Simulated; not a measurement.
Start from `NC1N[SiH2]1` and change one atom or group to get `CC1N[SiH2]1`.

PBE0-D4/def2-TZVP geometries, multiplicity 1. Each molecule was computed in one conformer, which needn't be the lowest.

```
                                                                                  property  `NC1N[SiH2]1`
ideal-gas entropy at 298 K and 1 bar (rigid rotor, harmonic PBE0-D4/def2-TZVP) / J/(mol·K)            297
                                            zero-point energy (PBE0-D4/def2-TZVP) / kJ/mol          200.1
                                                     HOMO–LUMO gap (B3LYP/def2-TZVPP) / eV           6.23
                                                        HOMO energy (PBE0/def2-TZVPP) / eV          -6.84
                                                   HOMO–LUMO gap (ωB97M-V/def2-TZVPP) / eV          10.64
                                                         LUMO energy (PBE/def2-TZVPP) / eV          -0.98
```

Question: What does the change do to each property? (Estimate.)

Answer: The calculation gave: 
| property | `CC1N[SiH2]1` | shift |
| --- | --- | --- |
| ideal-gas entropy at 298 K and 1 bar (rigid rotor, harmonic PBE0-D4/def2-TZVP) / J/(mol·K) | 300 | 3 |
| zero-point energy (PBE0-D4/def2-TZVP) / kJ/mol | 228.2 | 28.1 |
| HOMO–LUMO gap (B3LYP/def2-TZVPP) / eV | 6.17 | -0.06 |
| HOMO energy (PBE0/def2-TZVPP) / eV | -6.71 | 0.13 |
| HOMO–LUMO gap (ωB97M-V/def2-TZVPP) / eV | 10.54 | -0.10 |
| LUMO energy (PBE/def2-TZVPP) / eV | -0.91 | 0.07 |

With PBE0 the HOMO rises by 0.13 eV and the LUMO rises by 0.07 eV, so the gap narrows by about 0.06 eV. PBE moves the HOMO by 0.02 eV and ωB97M-V by 0.17 eV. The zero-point energy changes by 28.1 kJ/mol with +3 modes.

B3LYP here is the variant with VWN-RPA as its local correlation; programs differ in this.

Positive LUMOs are unbound, so they and the gaps depend on the basis.

Wall times of runs on species here (10 to 11 atoms): PBE0-D4/def2-TZVPP single point (2 runs), 3.5 to 4.2 s each; B97M-V/def2-TZVPP single point (2 runs), 13 to 15 s each; wB97M-V/def2-TZVPP single point (2 runs), 15 to 17 s each; PBE0-D4/def2-TZVP relaxation (2 runs), 34 to 39 s each; PBE0-D4/def2-TZVP vibrational analysis (2 runs), 2.5 to 3.3 min each. They ran on 2 threads of Arm Neoverse V1. The hosts were shared, and the program was a development build.
